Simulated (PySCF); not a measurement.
C₇H₁₀.
Structure used (GFN2-xTB), in Å, numbered top down from 1:
```xyz
17
C7H10 angstrom
C     -1.9868   -1.6036   -0.0484
C     -1.2460   -0.5416   -0.0683
C     -0.4971    0.5243   -0.0886
C     -1.0898    1.9002   -0.2349
C      0.9837    0.4600    0.0320
C      1.6260   -0.5572    0.9369
C      1.7416   -0.7050   -0.5447
H     -2.2475   -2.1364   -0.9511
H     -2.3883   -2.0044    0.8708
H     -2.1728    1.8490   -0.3105
H     -0.8256    2.5138    0.6264
H     -0.6970    2.3829   -1.1294
H      1.4608    1.4306   -0.0275
H      2.5013   -0.2662    1.4984
H      0.9706   -1.2353    1.4618
H      2.6970   -0.5175   -1.0117
H      1.1629   -1.4816   -1.0210
```

Vertical excitations from PySCF (density fitting, frozen core in the response, grid level 2 and gas phase unless stated; continuum runs use non-equilibrium linear response for the excitations) on a GFN2-xTB geometry. Reference run:

```csv
settings,"S1, eV (f)","S2, eV (f)","S3, eV (f)","S4, eV (f)","S5, eV (f)","S6, eV (f)","T1, eV (Tamm–Dancoff)",mean α (au)
"PBE0/def2-SVPD, full TDDFT, 6 singlets",5.24 (0.000),6.26 (0.000),6.44 (0.000),6.58 (0.266),6.70 (0.001),6.98 (0.008),4.27,83.7
```

Question: What do these settings give: (1) HF/pcseg-1, start guess atom, CIS, 25 singlets; (2) B97-D/def2-SVPD, IEF-PCM dimethylsulfoxide, damping 0.1 at the start, DIIS from the seventh cycle, TDA, 12 singlets; (3) PBE0/def2-SVPD, IEF-PCM acetonitrile, grid level 3, full TDDFT, 12 singlets?

Answer: 
| settings | S1, eV (f) | S2, eV (f) | S3, eV (f) | S4, eV (f) | S5, eV (f) | S6, eV (f) | T1, eV (Tamm–Dancoff) | mean α (au) |
| --- | --- | --- | --- | --- | --- | --- | --- | --- |
| HF/pcseg-1, start guess atom, CIS, 25 singlets | 5.90 (0.000) | 7.11 (0.000) | 7.60 (0.697) | 8.42 (0.684) | 8.50 (0.001) | 8.77 (0.000) | 3.91 | 73.4 |
| B97-D/def2-SVPD, IEF-PCM dimethylsulfoxide, damping 0.1 at the start, DIIS from the seventh cycle, TDA, 12 singlets | 5.00 (0.000) | 5.74 (0.002) | 6.20 (0.001) | 6.20 (0.000) | 6.31 (0.395) | 6.37 (0.009) | – | 119.6 |
| PBE0/def2-SVPD, IEF-PCM acetonitrile, grid level 3, full TDDFT, 12 singlets | 5.24 (0.000) | 6.29 (0.002) | 6.49 (0.007) | 6.51 (0.390) | 6.88 (0.001) | 7.11 (0.008) | – | 114.8 |

(1) S1 moves by +0.66 eV; functional, basis and response scheme change together, so the shift can't be laid on one. (2) S1 moves by -0.24 eV; functional, environment and response scheme change together, so the shift can't be laid on one. (3) S1 stays within 0.01 eV. States are counted by energy in each run and needn't keep their character from row to row.

Question: Which orbital pairs make up S1 in each run, and how does it sit against the orbital gap?

Answer: 
| settings | S1 configurations (weight) | S1 (eV) | orbital gap (eV) | S1 − gap (eV) |
| --- | --- | --- | --- | --- |
| PBE0/def2-SVPD, full TDDFT, 6 singlets | H→L 0.96 | 5.24 | 7.00 | -1.76 |
| HF/pcseg-1, start guess atom, CIS, 25 singlets | H→L 0.60, H→L+4 0.17, H→L+3 0.09 | 5.90 | 13.39 | -7.49 |
| B97-D/def2-SVPD, IEF-PCM dimethylsulfoxide, damping 0.1 at the start, DIIS from the seventh cycle, TDA, 12 singlets | H→L 0.99 | 5.00 | 4.94 | +0.06 |
| PBE0/def2-SVPD, IEF-PCM acetonitrile, grid level 3, full TDDFT, 12 singlets | H→L 0.97 | 5.24 | 7.00 | -1.76 |

Geometry: GFN2-xTB, one conformer.

Timing: 4 timed runs behind this (inputs of 17 atoms) took 7.3 to 48 s of wall time each, on one thread of Arm Neoverse V1. The hosts were shared with other jobs, which can slow a run.
